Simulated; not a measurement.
Minus the highest occupied eigenvalue as an estimate of the ionisation energy, Th60+ to Th79+. The LB94 potential has the -1/r tail that LDA and GGA lack but no energy functional. Method: scalar-relativistic Kohn-Sham, LB94 model potential, spin-polarised, spherical densities, finite nucleus; open shells are filled with parallel spins first (spin-orbit coupling, left out, can overturn this in heavy ions); Fermi nuclear charge, rms radius 5.7848 fm; computed with a radial shooting solver on a logarithmic mesh with Libxc functionals.

species	configuration	HOMO	-e(HOMO) (eV)	<r> (bohr)	IE, NIST (eV)	kind
Th60+	[Ar] 3d10 4s2	4s	4268.8	0.294	4230	theory
Th61+	[Ar] 3d10 4s1	4s up	4350.7	0.293	4313	semi-emp.
Th62+	[Ar] 3d10	3d	7023.0	0.138	6972	theory
Th63+	[Ar] 3d9	3d down	7188.4	0.137	7130	theory
Th64+	[Ar] 3d8	3d down	7354.9	0.136	7299	theory
Th65+	[Ar] 3d7	3d down	7522.5	0.135	7480	theory
Th66+	[Ar] 3d6	3d down	7690.9	0.134	7650	theory
Th67+	[Ar] 3d5	3d up	7895.9	0.133	7810	theory
Th68+	[Ar] 3d4	3d up	8069.4	0.132	8180	theory
Th69+	[Ar] 3d3	3d up	8244.0	0.132	8350	theory
Th70+	[Ar] 3d2	3d up	8419.7	0.131	8550	theory
Th71+	[Ar] 3d1	3d up	8596.1	0.130	8720	theory
Th72+	[Ar]	3p	9461.0	0.145	9220	theory
Th73+	[Ne] 3s2 3p5	3p down	9620.0	0.145	9370	theory
Th74+	[Ne] 3s2 3p4	3p down	9779.5	0.144	9540	theory
Th75+	[Ne] 3s2 3p3	3p up	9963.6	0.144	9690	theory
Th76+	[Ne] 3s2 3p2	3p up	10125.5	0.143	10790	theory
Th77+	[Ne] 3s2 3p1	3p up	10287.9	0.142	10970	theory
Th78+	[Ne] 3s2	3s	11398.8	0.141	11340	theory
Th79+	[Ne] 3s1	3s up	11571.1	0.141	11510	theory

Reference values: NIST Atomic Spectra Database (exp. = measured, semi-emp. = semi-empirical, theory = theoretical value adopted there). Open shells are spherical and high-spin; term and fine-structure splittings are not resolved. Spin-orbit splitting is averaged out at the scalar-relativistic level.

Cost: 20 timed runs behind this took 0.09 to 0.16 s of wall time each (median 0.14 s), on one thread (processor not recorded).
